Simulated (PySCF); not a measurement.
cyclopentadiene (C5H6), singlet, geometry from GFN2-xTB. Base run: DF-BLYP/6-31G (PySCF).

Input for PySCF:
```python
from pyscf import gto, scf, dft

mol = gto.Mole()
mol.atom = '''
    C    -0.95598982    0.74046675   -0.18042087
    C     0.31928344    1.14654821   -0.13970851
    C     1.20795229   -0.02950479    0.09797824
    C     0.23662075   -1.16012643    0.18479847
    C    -1.00734246   -0.69251146    0.02117299
    H    -1.82488021    1.35495894   -0.33600955
    H     0.69211177    2.14781454   -0.25441902
    H     1.78839080    0.07895790    1.01681441
    H     1.92285294   -0.16960675   -0.71579165
    H     0.53709637   -2.17783852    0.35412135
    H    -1.91871680   -1.26351985    0.03236258
'''
mol.basis = '6-31g'
mol.verbose = 4
mol.build()

mf = dft.RKS(mol)
mf.xc = 'blyp'
mf = mf.density_fit(auxbasis='def2-universal-jkfit')
mf.kernel()
mf.analyze()
```

The base run was repeated with changes; each row names its change, and settings that it needs were set with it.

```
change                 basis functions      E (Eh)  HOMO (eV)  HOMO-LUMO gap (eV)  dipole (D)  core-seconds (rough)
---------------------  ---------------  ----------  ---------  ------------------  ----------  --------------------
base                                57  -193.95220      -4.75                3.96        0.53                     4
basis = LANL2DZ                     57  -193.96384      -4.92                3.94        0.60                     5
basis = 6-31G**                    100  -193.99779      -4.72                3.89        0.48                     7
basis = pcseg-1                    100  -193.96753      -5.13                3.88        0.53                     7
basis = def2-SVP                   100  -193.85437      -4.99                3.89        0.53                     7
basis = pc-1                       100  -193.97128      -5.14                3.88        0.53                     8
basis = 6-311G**                   126  -194.05176      -5.03                3.88        0.48                     9
basis = def2-SVPD                  148  -193.86723      -5.18                3.85        0.49                    10
basis = aug-pcseg-1                169  -193.97334      -5.19                3.84        0.50                    10
basis = 6-311+G(2d,p)              171  -194.05948      -5.16                3.83        0.49                    10
basis = cc-pVTZ                    234  -194.07241      -5.10                3.86        0.48                    20
basis = pc-2                       234  -194.08564      -5.17                3.83        0.50                    20
basis = def2-TZVPD                 239  -194.07638      -5.17                3.83        0.49                    20
```

Totals compare only among sets that treat the same electrons; sets with core potentials leave the core out.
